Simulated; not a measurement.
Two isomers of CH7FGeSi: A = `C[SiH2][GeH2][F]`, B = `C[SiH](F)[GeH3]`.

Computed with an electronic-structure code on PBE0-D4/def2-TZVP structures; ΔE is electronic, products minus reactants. CCSD(T)/CBS adds triple-zeta CCSD(T) − MP2 to the extrapolated MP2 energy (def2 sets, frozen cores). Functionals use def2-TZVPP. B3LYP here is the variant with VWN-RPA as its local correlation; programs differ in this. For Ge outer-core shells are correlated without core-valence functions, which leaves a few kJ/mol of doubt a bond. Scalar relativity is left out up to krypton. Each species was taken in one conformer, which may not be the lowest.

**Question.** Which isomer does CCSD(T)/CBS put lower? Give the gap. (Estimate.)

**Answer.** The calculation gave: B, by 19.6 kcal/mol.

**Question.** Give E(B) − E(A) in kcal/mol with B3LYP, LDA (SPW92), HF/def2-TZVPP, B2PLYP, r2SCAN-D4, ωB97M-V, MP2/def2-TZVPP. (An estimate is asked.)

**Answer.** The program gave: B3LYP -18.1, LDA (SPW92) -19.9, HF/def2-TZVPP -18.2, B2PLYP -18.4, r2SCAN-D4 -18.8, ωB97M-V -18.8, MP2/def2-TZVPP -19.1. None reverses the order clearly.

**Question.** Does the order hold for the free energy at 298.15 K (harmonic terms from PBE0-D4)? (Best estimate.)

**Answer.** Computed: Yes: G(B) − G(A) = -19.5 kcal/mol, for one conformer each. Modes under 60 cm⁻¹, often nearly free rotors, make the harmonic entropy too high.

Largest T1 diagnostic: 0.012.

At CCSD(T), def2-SVP lies +4.2 kcal/mol from the extrapolated value and def2-TZVPP +0.8 kcal/mol. Leaving LDA and LC-ωPBE aside and taking each functional with its dispersion term where it has one, the values, not all of them listed here, spread over 2.7 kcal/mol, from r2SCAN0-D4 to revPBE-D4. LDA lies −2.7 kcal/mol from PBE without D4.

Wall-clock times of runs on species here (11 atoms): revPBE-D4/def2-TZVPP single point (2 runs), 2.1 to 3.2 s each; r2SCAN-D4/def2-TZVPP single point (2 runs), 4.5 to 4.7 s each; B97M-V/def2-TZVPP single point (2 runs), 9.5 to 10 s each; PBE0-D4/def2-TZVP vibrational analysis (2 runs), 2.4 to 3 min each. They ran on 4 threads of Arm Neoverse V2 or Intel Xeon Platinum 8259CL (where recorded). Some hosts were shared with other jobs. The program was a development build.
